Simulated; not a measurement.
Reactions of FH4InOSi, SMILES `O[SiH2][InH][F]`.

Isolated molecules relaxed with PBE0-D4/def2-TZVP; ΔE leaves out vibrations. CBS: MP2 limit from def2 TZ/QZ plus the TZ coupled-cluster correction, frozen cores. This one scheme is used for every species. DFT in def2-TZVPP. No spin–orbit coupling; open shells (•) take unrestricted orbitals. Elements past krypton have def2 core potentials. For I, In, Se, Sn outer-core shells are correlated without core-valence functions, which leaves a few kJ/mol of doubt a bond. Scalar relativity is left out up to krypton. One conformer a species, not always the lowest.

| reaction | CCSD(T)/CBS(def2) (kcal/mol) |
| --- | --- |
| `O[SiH2][InH][F]` + `CCCI` → `[F][InH][CH2]I` + `CC[SiH2]O` | 3.1 |
| `O[SiH2][InH][F]` + `FC[SiH2]O[SiH3]` → `O[SiH2][SiH2]O[SiH3]` + `F[CH2][InH][F]` | 16.4 |
| `O[SiH2][InH][F]` + H–F → `[F][InH][F]` + silanol | ? |
| `O[SiH2][InH][F]` → `[F][InH]`• + `O[SiH2]`• | 67.0 |
| `O[SiH2][InH][F]` → `[F][InH2]` + `O[SiH]` | ? |
| `O[SiH2][InH][F]` + `C[SiH2]O` → `C[SiH2]O[SiH2]O` + `[F][InH2]` | -23.5 |
| `O[SiH2][InH][F]` + `C=O` → `O=[CH][InH][SiH2]O` + H–F | 25.0 |
| `O[SiH2][InH][F]` + HI → `[F][InH][I]` + silanol | -27.1 |
| `O[SiH2][InH][F]` + `C[SeH]` → `C[Se][InH][F]` + silanol | -19.5 |
| `O[SiH2][InH][F]` + `[OH][SnH3]` → `O[SiH2][O][SnH3]` + `[F][InH2]` | ? |

Q: Fill in the missing values. (Estimate.)

A: Computed: `O[SiH2][InH][F]` + H–F → `[F][InH][F]` + silanol: -5.2 kcal/mol; `O[SiH2][InH][F]` → `[F][InH2]` + `O[SiH]`: +52.2 kcal/mol; `O[SiH2][InH][F]` + `[OH][SnH3]` → `O[SiH2][O][SnH3]` + `[F][InH2]`: -24.3 kcal/mol.

Largest T1 diagnostic: 0.021, for `[F][InH]`•.

Wall times of runs on species here (2 to 13 atoms): PBE0-D4/def2-TZVPP single point (24 runs), 0.15 to 5.5 s each; PBE0-D4/def2-TZVP relaxation (24 runs), 0.76 s to 3.7 min each; CCSD(T)/def2-TZVPP single point (24 runs), 0.25 s to 6.2 min each; PBE0-D4/def2-TZVP vibrational analysis (21 runs), 1.2 s to 4 min each. They ran on 2 to 4 threads of various AMD EPYC, Arm Neoverse and Intel Xeon processors (where recorded). Some hosts were shared, so the times are rough. The program was a development build.
